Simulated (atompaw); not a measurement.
## Logarithmic derivatives: chromium (Cr), PAW (atompaw)

chromium (Cr), PAW, made with atompaw 4.2.0.5 (LDA (PW92), scalar-relativistic). Core [Ne] 3s2, reference 3p6 3d5 4s1 4p0. Waves: 4s (bound): rc 3.00 bohr; 4s channel at 0.15 Ry: rc 3.00 bohr; 3p (bound): rc 1.35 bohr; 4p (bound, empty): rc 3.00 bohr; 3d (bound): rc 1.00 bohr; 3d channel at 4.25 Ry: rc 1.00 bohr. Local part: bessel scheme, radius 2.65 bohr. Core correction: smooth core density matched at 1.65 bohr. Augmentation charge: besselshape compensation charge, radius 2.50 bohr; PAW radius 3.00 bohr; waves and projectors: custom polynom gramschmidtortho.

The phase is arctan(r·u′/u) with u = r·R(r), unwrapped; energies in Ry, scanned from -5 to 5 Ry. A pole is an energy at which the radial function vanishes at the test radius. The pseudo phase is shifted by a multiple of π to meet the all-electron one at the reference energy, and phase errors are pseudo minus all-electron; the curves can meet again beyond the range given. Levels narrower than the energy grid can be missing from the lists of poles.

For each channel, where are the poles, and over which energies does the pseudopotential scatter like the atom?

```tsv
channel	radius (bohr)	reference energy (Ry)	poles, all-electron	poles, pseudo	unbroken range about the reference energy with phases within 0.05 rad	phase error 1 Ry above the reference energy (rad)
s	3.01	-0.31	1.01	1.01, 4.04	below 2.5	-0.000
p	3.01	-0.08	-3.34, 1.79	-3.34, 1.76	below 3.8	-0.004
d	3.01	-0.23	-0.10, 3.20	-0.10, 3.21	below 1.1	+0.018
```

Phases in the p channel:

```tsv
E (Ry)	all-electron	pseudo
-5.00	1.415	1.415
-4.52	1.406	1.406
-4.04	1.394	1.394
-3.56	1.373	1.373
-3.08	-1.760	-1.760
-2.60	-1.787	-1.788
-2.12	-1.816	-1.816
-1.64	-1.856	-1.856
-1.16	-1.921	-1.921
-0.68	-2.047	-2.047
-0.20	-2.400	-2.400
0.28	-3.621	-3.624
0.76	-4.382	-4.386
1.24	-4.598	-4.603
1.72	-4.700	-4.706
2.20	-4.770	-4.778
2.68	-4.835	-4.846
3.16	-4.915	-4.934
3.64	-5.052	-5.090
4.12	-5.429	-5.538
4.60	-6.737	-6.846
```

Run time: the atompaw run behind this took 4 s (wall time) on one thread (processor not recorded).
